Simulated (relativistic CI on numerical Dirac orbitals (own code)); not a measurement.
A reference radial Dirac CI calculation of Cf IV gave the lowest total energy -32976.83704 Ha in 13 SCF steps, from this input:

```
atom Cf  Z=98  charge=3  electrons=95
nucleus A=251  rms_radius_fm=5.8435
hamiltonian dirac-coulomb  breit=on  qed=on  c_scale=1
orbitals kli  potential=per-configuration
slater_scale 1
correlation none
mixing on
grid step=0.0125 r_max=64.9
scf mixing=0.4 start=green max_iterations=150 tolerance=2e-08 node_fill=0.05
configurations
  [Rn] 5f9
end
```

One setting was then changed, and the output read:

```
SCF 1: [Rn] 5f9
 iter      energy (Ha)   residual   last orbital (Ha)
    1    -32986.952017   3.61e+00     -3.81757
    2    -33052.438412   1.27e+00     -2.36924
    3    -33057.119960   4.21e-01     -2.03139
    4    -33057.830221   2.04e-01     -2.08809
    5    -33057.878189   5.38e-02     -2.02206
    6    -33057.845287   2.61e-02     -1.98712
    7    -33057.863815   3.33e-03     -1.99663
    8    -33057.866317   5.90e-04     -1.99908
    9    -33057.866154   3.69e-04     -1.99902
   10    -33057.865934   8.57e-06     -1.99884
   11    -33057.865928   7.99e-07     -1.99884
   12    -33057.865928   4.69e-07     -1.99884
   13    -33057.865928   1.59e-07     -1.99884
   14    -33057.865928   1.32e-08     -1.99884
orbital energies (Ha): 5p3/2 -10.1283  5d3/2 -6.1677  5d5/2 -5.7177  6s -3.3147  6p1/2 -2.5024  6p3/2 -1.9988  5f5/2 -1.4531  5f7/2 -1.3918
configuration averages (Ha): Dirac-Coulomb, Breit, QED
  5f9                         -33057.865928   47.426283   33.854864
levels: no., configuration, term, J, E (cm-1), weight
   1 5f9                    6H*  15/2             0.0  0.74
   2 5f9                    6H*  13/2          7978.7  0.86
   3 5f9                    6F*  11/2          8552.2  0.42
   4 5f9                    4F*  9/2           8876.7  0.38
   5 5f9                    6H*  11/2         12489.0  0.45
   6 5f9                    6H*  9/2          14017.2  0.55
   7 5f9                    6F*  7/2          15238.1  0.51
   8 5f9                    6F*  3/2          15695.1  0.34
   9 5f9                    6H*  7/2          16114.0  0.49
  10 5f9                    6H*  5/2          17448.0  0.48
  11 5f9                    2K*  15/2         17978.0  0.25
  12 5f9                    6F*  5/2          18385.6  0.57
  13 5f9                    6F*  1/2          19309.0  0.60
  14 5f9                    4K*  17/2         23174.9  0.47
lowest total energy -32976.855064 Ha
end: converged
```

Problem. Which setting was changed?
A. start potential
B. node fill of the KLI weights
C. SCF mixing
D. QED terms

Solution. B. The node fill of the KLI weights 0.2.
